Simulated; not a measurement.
cis-[Co(py)2(ox)2]2- (C₁₄H₁₀CoN₂O₈²⁻) was relaxed with PBE-D4 (def2-SVP) in these states: charge -2 doublet, charge -2 quartet. The geometries follow in no particular order.

Single mean-field runs in def2-SVP are fitted with def2-universal-jkfit. A multiply charged anion in the gas phase is held together partly by the finite basis.

A:

```
atom   x (Å)   y (Å)   z (Å)
 Co1  -0.114  -0.016   0.924
  N2   1.187  -0.798  -0.280
  C3   1.989  -0.006  -1.055
  C4   3.118  -0.498  -1.705
  C5   3.477  -1.859  -1.570
  C6   2.646  -2.666  -0.747
  C7   1.533  -2.110  -0.125
  H8   1.687   1.050  -1.109
  H9   3.719   0.190  -2.323
 H10   4.372  -2.270  -2.062
 H11   2.864  -3.736  -0.594
 H12   0.848  -2.687   0.513
 N13  -1.086   0.812  -0.534
 C14  -1.673   0.049  -1.506
 C15  -2.612   0.567  -2.394
 C16  -2.999   1.925  -2.305
 C17  -2.397   2.700  -1.278
 C18  -1.465   2.119  -0.424
 H19  -1.363  -1.006  -1.520
 H20  -3.042  -0.098  -3.162
 H21  -3.750   2.355  -2.986
 H22  -2.649   3.765  -1.147
 H23  -0.958   2.672   0.380
 O24   0.893  -0.724   2.410
 C25   1.734   0.135   2.919
 O26   2.471  -0.081   3.884
 C27   1.757   1.513   2.175
 O28   2.494   2.436   2.529
 O29   0.944   1.569   1.147
 O30  -1.188  -1.603   0.831
 C31  -2.227  -1.578   1.632
 O32  -3.023  -2.509   1.765
 C33  -2.390  -0.225   2.405
 O34  -3.341  -0.038   3.168
 O35  -1.454   0.647   2.144
```

B:

```xyz
35

Co    0.731    0.117    0.975
N     0.442   -1.323   -0.563
C     1.024   -1.122   -1.768
C     0.973   -2.072   -2.795
C     0.297   -3.288   -2.576
C    -0.298   -3.492   -1.316
C    -0.204   -2.492   -0.341
H     1.551   -0.157   -1.867
H     1.466   -1.859   -3.757
H     0.241   -4.058   -3.363
H    -0.834   -4.428   -1.084
H    -0.642   -2.570    0.672
N    -0.815    1.264    0.068
C    -2.105    0.951    0.329
C    -3.175    1.720   -0.142
C    -2.911    2.868   -0.914
C    -1.565    3.192   -1.173
C    -0.551    2.370   -0.666
H    -2.240    0.049    0.951
H    -4.207    1.421    0.101
H    -3.731    3.497   -1.298
H    -1.298    4.083   -1.765
H     0.529    2.551   -0.822
O     2.510   -0.785    1.364
C     3.584   -0.234    0.888
O     4.747   -0.620    1.063
C     3.302    1.043   -0.008
O     4.231    1.702   -0.489
O     2.030    1.279   -0.187
O    -0.616   -1.052    2.076
C    -0.838   -0.647    3.298
O    -1.489   -1.260    4.152
C    -0.209    0.775    3.613
O    -0.420    1.313    4.707
O     0.489    1.264    2.635
```

**Question.** Judge from the bond lengths which geometry belongs to which state (an estimate).

**Answer.** A is the charge -2 doublet (Co1–N13 1.938 Å, Co1–N2 1.938 Å, Co1–O29 1.919 Å); B is the charge -2 quartet (Co1–N13 2.128 Å, Co1–N2 2.127 Å, Co1–O29 2.095 Å).

At PBE-D4/def2-SVP the highest occupied level of the charge -2 doublet lies above zero (up to 3.57 eV). It is a level of α spin, whose loss leaves a singlet; that state wasn't run at this geometry and level. The electron is either unbound and held by the finite basis, or the level is raised by self-interaction error. At PBE-D4/def2-SVP the highest occupied level of the charge -2 quartet lies above zero (up to 2.91 eV). Energy differences disagree on whether the electron is bound (positive means bound): 0.23 eV (vertical, to the charge -1 quintet, at PBE0-D4/def2-TZVP), but -0.27 eV at LDA (SPW92)/def2-TZVP. At PBE-D4/def2-SVP the charge -2 quartet is spin-contaminated (final ⟨S²⟩ up to 3.97, 3.75 for a pure state). At PBE0-D4/def2-TZVP a quartet lies 0.82 eV below the charge -2 doublet. The name describes the quartet; other states may take another shape.

Of two timed runs behind this (PBE-D4/def2-SVP relaxation; inputs of 35 atoms), the shorter took 83 s of wall time and the longer 3.7 min, on one NVIDIA H100 GPU, with 2 threads of AMD EPYC 7R13. Launch command: `dft run in.yaml --threads 2 --pin off --events-out ev --progress --plain --max-ram 32768MiB --backend cuda --devices 0, --max-vram 18GiB`. The hosts and some GPUs were shared, and the program was a development build.
